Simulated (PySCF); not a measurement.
PBE against B3LYP for molecules with a metal or metalloid centre: HOMO–LUMO gap of the Kohn–Sham levels.

Values in eV, from PySCF. Where two bases are given, the first is that of PBE. B3LYP is a level with its own limits.

```
system                                       basis   PBE  B3LYP  PBE − B3LYP
---------------------------------------  ---------  ----  -----  -----------
Si(All)2(F)(Me) singlet                   def2-SVP  5.15   6.87        -1.72
Si(F)2(OH)(OSiH3) singlet                def2-TZVP  6.77   8.69        -1.92
C[SiH](C)CC[SiH](Cl)Cl singlet            def2-SVP  6.60   8.38        -1.78
Zn(OH)(OSiH3) singlet                    def2-TZVP  4.42   6.29        -1.87
In(Cl)2(iPr) singlet                     def2-TZVP  3.99   5.46        -1.47
Te(SH)(SiMe3) singlet                    def2-TZVP  2.80   4.23        -1.43
Cl[SiH](Cl)O[SiH2][O][GeH3] singlet      def2-TZVP  6.17   8.06        -1.90
FCC[SiH3] singlet                        def2-TZVP  7.16   8.89        -1.73
CCC[SiH2]c1cccs1 singlet                  def2-SVP  4.42   5.91        -1.48
Bc1cccc(C#N)c1 singlet                   def2-TZVP  3.56   5.01        -1.45
CC[SiH2][SiH2]c1ccccc1 singlet            def2-SVP  4.74   6.23        -1.48
CC(C)(C)CC[SiH3] singlet                  def2-SVP  7.18   8.83        -1.66
CC(C)(C)[SiH2][SiH2][Si](F)(F)F singlet   def2-SVP  5.31   6.97        -1.66
B[SiH2][SiH2]OC singlet                  def2-TZVP  3.29   5.08        -1.78
CC[SiH2][SiH2]OC singlet                  def2-SVP  5.39   7.29        -1.90
B[SiH2]C(F)(F)F singlet                  def2-TZVP  3.61   5.52        -1.91
Cc1cc[c]([GeH3])s1 singlet               def2-TZVP  4.17   5.61        -1.44
C=C/C=C\[SeH] singlet                    def2-TZVP  3.28   4.73        -1.45
FC(F)(F)[CH2][GeH3] singlet              def2-TZVP  8.05   9.72        -1.67
C#C/C=C\[SeH] singlet                    def2-TZVP  3.40   4.86        -1.45
```

The mean difference from B3LYP is -1.66 eV (median -1.67) and the mean absolute one 1.66 eV (median 1.67); PBE lies above in 0 and below in 20 of 20 cases. It is closest for Te(SH)(SiMe3) singlet (-1.43), Cc1cc[c]([GeH3])s1 singlet (-1.44), C=C/C=C\[SeH] singlet (-1.45) and furthest off for Si(F)2(OH)(OSiH3) singlet (-1.92), B[SiH2]C(F)(F)F singlet (-1.91), CC[SiH2][SiH2]OC singlet (-1.90).
